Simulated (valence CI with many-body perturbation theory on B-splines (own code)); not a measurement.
# Rf⁸⁹⁺: calculated level list

Method: relativistic CI+MBPT: five valence electrons over a frozen Dirac-Fock core [Ne], a basis of 11 s, 11 p, 10 d, 8 f, 5 g, 2 h functions for each j, with the one-electron correlation potential Σ1, the two-electron term Σ2, the three-electron term Σ3, Breit, model QED; selected CI, second order for the rest, scaled by the run's own slope (own B-spline code, finite nucleus).

The last digits are not significant, and no measured levels were compared; by estimate large intervals hold to a few tenths of a per cent, small ones and those within an open d or f shell to about a per cent. Among the levels kept, up to 3600 cm⁻¹ of a level comes from second order outside the variational space, and about a tenth of that is noise between levels of different J, which matters for small intervals.

Levels 1 to 45 of 176, with energies above the lowest level, (3s^2 3p1/2^2 3p3/2) J=3/2. "Leading %" is the weight of the configuration and term that name the level; weights of strongly mixed levels are sums over their largest components and can fall short. In the jj column 3d3/2^4 stands for four electrons in 3d with j = 3/2. Lifetimes count E1, E2, E3, M1 and M2 decay at the calculated energies, and are blank where another channel may lead or the interval is too uncertain; long ones can be off by a factor of two.

| No. | Configuration | Term | J | E (eV) | Leading % | g | Lifetime | Second component | Leading jj |
| --- | --- | --- | --- | --- | --- | --- | --- | --- | --- |
| 1 | 3s2 3p3 | 2P° | 3/2 | 0.0 | 50 | 1.310 |  | 28 % 3s2 3p3 2D° | 3s^2 3p1/2^2 3p3/2 (100 %) |
| 2 | 3s2 3p2 3d | 2D | 3/2 | 358.5 | 43 | 0.768 | 34.6 ps | 32 % 3s2 3p2 3d 4F | 3s^2 3p1/2^2 3d3/2 (100 %) |
| 3 | 3s2 3p2 3d | 2D | 5/2 | 769.0 | 37 | 1.175 | 522 fs | 18 % 3s2 3p2 3d 4D | 3s^2 3p1/2^2 3d5/2 (100 %) |
| 4 | 3s2 3p3 | 4S° | 3/2 | 1948.6 | 55 | 1.441 | 15.7 ps | 44 % 3s2 3p3 2D° | 3s^2 3p1/2 3p3/2^2 (100 %) |
| 5 | 3s2 3p3 | 2D° | 5/2 | 1964.3 | 100 | 1.169 | 23.9 ps |  | 3s^2 3p1/2 3p3/2^2 (100 %) |
| 6 | 3s2 3p3 | 2P° | 1/2 | 1989.2 | 100 | 0.622 | 25.3 ps |  | 3s^2 3p1/2 3p3/2^2 (100 %) |
| 7 | 3s 3p4 | 4P | 5/2 | 2258.5 | 62 | 1.415 | 136 fs | 30 % 3s 3p4 2D | 3s 3p1/2^2 3p3/2^2 (92 %) |
| 8 | 3s2 3p2 3d | 4F | 3/2 | 2288.5 | 24 | 1.071 | 158 fs | 20 % 3s2 3p2 3d 2P | 3s^2 3p1/2 3p3/2 3d3/2 (63 %) |
| 9 | 3s2 3p2 3d | 4F | 5/2 | 2299.7 | 47 | 0.957 | 16.4 ps | 41 % 3s2 3p2 3d 2F | 3s^2 3p1/2 3p3/2 3d3/2 (97 %) |
| 10 | 3s2 3p2 3d | 4D | 1/2 | 2301.0 | 35 | 1.115 | 133 fs | 30 % 3s 3p4 2S | 3s^2 3p1/2 3p3/2 3d3/2 (55 %) |
| 11 | 3s2 3p2 3d | 4D | 1/2 | 2309.1 | 45 | 1.012 | 426 fs | 21 % 3s 3p4 2S | 3s^2 3p1/2 3p3/2 3d3/2 (68 %) |
| 12 | 3s2 3p2 3d | 4D | 3/2 | 2311.4 | 23 | 0.944 | 118 fs | 22 % 3s2 3p2 3d 2D | 3s^2 3p1/2 3p3/2 3d3/2 (75 %) |
| 13 | 3s2 3p2 3d | 2G | 7/2 | 2316.6 | 58 | 0.986 | 95.6 ps | 25 % 3s2 3p2 3d 2F | 3s^2 3p1/2 3p3/2 3d3/2 (100 %) |
| 14 | 3s2 3p2 3d | 2D | 5/2 | 2369.7 | 37 | 1.124 | 12.9 fs | 24 % 3s2 3p2 3d 2F | 3s^2 3p1/2 3p3/2 3d3/2 (95 %) |
| 15 | 3s2 3p2 3d | 2P | 1/2 | 2393.7 | 31 | 1.665 | 8.58 fs | 25 % 3s2 3p2 3d 4P | 3s^2 3p1/2 3p3/2 3d3/2 (77 %) |
| 16 | 3s2 3p2 3d | 2D | 3/2 | 2401.4 | 22 | 1.183 | 5.69 fs | 21 % 3s 3p4 2P | 3s^2 3p1/2 3p3/2 3d3/2 (62 %) |
| 17 | 3s 3p3 3d | 4D° | 5/2 | 2612.0 | 28 | 1.213 | 3.06 ps | 15 % 3s 3p3 3d 6D° | 3s 3p1/2^2 3p3/2 3d3/2 (97 %) |
| 18 | 3s 3p3 3d | 4D° | 3/2 | 2614.4 | 29 | 1.179 | 631 fs | 18 % 3s 3p3 3d 6D° | 3s 3p1/2^2 3p3/2 3d3/2 (96 %) |
| 19 | 3s 3p3 3d | 4P° | 1/2 | 2619.8 | 47 | 2.217 | 2.97 ps | 23 % 3s 3p3 3d 6D° | 3s 3p1/2^2 3p3/2 3d3/2 (99 %) |
| 20 | 3s 3p3 3d | 2F° | 7/2 | 2629.8 | 28 | 1.186 | 3.99 ps | 21 % 3s 3p3 3d 4F° | 3s 3p1/2^2 3p3/2 3d3/2 (99 %) |
| 21 | 3s 3p3 3d | 2D° | 3/2 | 2652.0 | 19 | 1.012 | 113 fs | 11 % 3s 3p3 3d 4D° | 3s 3p1/2^2 3p3/2 3d3/2 (79 %) |
| 22 | 3s2 3p 3d2 | 4G° | 5/2 | 2654.0 | 32 | 0.790 | 214 fs | 24 % 3s2 3p 3d2 2F° | 3s^2 3p1/2 3d3/2^2 (63 %) |
| 23 | 3s 3p3 3d | 4D° | 1/2 | 2672.5 | 36 | 0.534 | 44.5 fs | 25 % 3s 3p3 3d 2P° | 3s 3p1/2^2 3p3/2 3d3/2 (77 %) |
| 24 | 3s2 3p2 3d | 4D | 7/2 | 2688.9 | 48 | 1.288 | 23.3 ps | 36 % 3s2 3p2 3d 4F | 3s^2 3p1/2 3p3/2 3d5/2 (100 %) |
| 25 | 3s 3p3 3d | 2F° | 5/2 | 2696.9 | 19 | 0.864 | 11.3 fs | 17 % 3s2 3p 3d2 4G° | 3s 3p1/2^2 3p3/2 3d3/2 (65 %) |
| 26 | 3s2 3p2 3d | 2G | 9/2 | 2706.7 | 66 | 1.158 | 262 ps | 34 % 3s2 3p2 3d 4F | 3s^2 3p1/2 3p3/2 3d5/2 (100 %) |
| 27 | 3s2 3p2 3d | 2P | 3/2 | 2710.7 | 48 | 1.299 | 618 fs | 22 % 3s2 3p2 3d 4P | 3s^2 3p1/2 3p3/2 3d5/2 (99 %) |
| 28 | 3s2 3p2 3d | 2F | 5/2 | 2716.0 | 41 | 1.084 | 725 fs | 24 % 3s2 3p2 3d 2D | 3s^2 3p1/2 3p3/2 3d5/2 (100 %) |
| 29 | 3s2 3p2 3d | 4P | 5/2 | 2738.8 | 41 | 1.283 | 257 fs | 39 % 3s2 3p2 3d 2D | 3s^2 3p1/2 3p3/2 3d5/2 (99 %) |
| 30 | 3s2 3p2 3d | 2F | 7/2 | 2745.4 | 69 | 1.122 | 306 fs | 17 % 3s2 3p2 3d 4F | 3s^2 3p1/2 3p3/2 3d5/2 (100 %) |
| 31 | 3s2 3p 3d2 | 2P° | 1/2 | 2757.4 | 39 | 0.622 | 8.91 fs | 28 % 3s2 3p 3d2 4D° | 3s^2 3p1/2 3d3/2^2 (77 %) |
| 32 | 3s2 3p2 3d | 2D | 3/2 | 2759.6 | 59 | 0.924 | 430 fs | 24 % 3s2 3p2 3d 2P | 3s^2 3p1/2 3p3/2 3d5/2 (100 %) |
| 33 | 3s2 3p2 3d | 2P | 1/2 | 2763.1 | 54 | 1.214 | 338 fs | 39 % 3s2 3p2 3d 2S | 3s^2 3p1/2 3p3/2 3d5/2 (99 %) |
| 34 | 3s2 3p 3d2 | 2D° | 3/2 | 2767.1 | 33 | 0.805 | 5.80 fs | 24 % 3s2 3p 3d2 4F° | 3s^2 3p1/2 3d3/2^2 (76 %) |
| 35 | 3s 3p2 3d2 | 4F | 3/2 | 2982.2 | 44 | 0.499 | 5.21 ps | 22 % 3s 3p2 3d2 6G | 3s 3p1/2^2 3d3/2^2 (100 %) |
| 36 | 3s 3p3 3d | 4F° | 9/2 | 2998.0 | 51 | 1.310 | 9.69 ps | 24 % 3s 3p3 3d 6D° | 3s 3p1/2^2 3p3/2 3d5/2 (99 %) |
| 37 | 3s 3p2 3d2 | 4F | 5/2 | 2998.5 | 22 | 1.019 | 3.83 ps | 11 % 3s 3p2 3d2 2F | 3s 3p1/2^2 3d3/2^2 (99 %) |
| 38 | 3s 3p3 3d | 2D° | 5/2 | 3026.5 | 29 | 1.338 | 149 fs | 21 % 3s 3p3 3d 4D° | 3s 3p1/2^2 3p3/2 3d5/2 (97 %) |
| 39 | 3s 3p2 3d2 | 4P | 1/2 | 3033.1 | 42 | 2.068 | 4.45 ps | 17 % 3s 3p2 3d2 2P | 3s 3p1/2^2 3d3/2^2 (99 %) |
| 40 | 3s 3p3 3d | 4D° | 7/2 | 3036.9 | 33 | 1.256 | 329 fs | 18 % 3s 3p3 3d 2F° | 3s 3p1/2^2 3p3/2 3d5/2 (94 %) |
| 41 | 3s 3p3 3d | 2D° | 3/2 | 3044.1 | 35 | 1.098 | 183 fs | 16 % 3s 3p3 3d 4D° | 3s 3p1/2^2 3p3/2 3d5/2 (93 %) |
| 42 | 3s 3p3 3d | 2F° | 7/2 | 3055.6 | 24 | 1.145 | 52.7 fs | 16 % 3s 3p3 3d 4D° | 3s 3p1/2^2 3p3/2 3d5/2 (75 %) |
| 43 | 3s2 3p 3d2 | 4F° | 5/2 | 3069.3 | 25 | 1.079 | 311 fs | 16 % 3s2 3p 3d2 4D° | 3s^2 3p1/2 3d3/2 3d5/2 (73 %) |
| 44 | 3s2 3p 3d2 | 4G° | 7/2 | 3071.3 | 44 | 1.021 | 230 fs | 14 % 3s2 3p 3d2 2G° | 3s^2 3p1/2 3d3/2 3d5/2 (90 %) |
| 45 | 3s 3p3 3d | 2P° | 1/2 | 3077.8 | 33 | 0.903 | 418 fs | 24 % 3s 3p3 3d 4D° | 3s 3p1/2^2 3p3/2 3d5/2 (83 %) |

The ionisation energy to 3s2 3p2 3P_0 of the next ion comes out as 13577 eV (NIST: 13600 ± 300 eV (theoretical)). All 176 levels together are meant to be complete up to 5241.1 eV.

Cost: a run of the calculation behind this took 2.4 min of wall time on one thread of Arm Neoverse V2. The host was shared with other jobs.
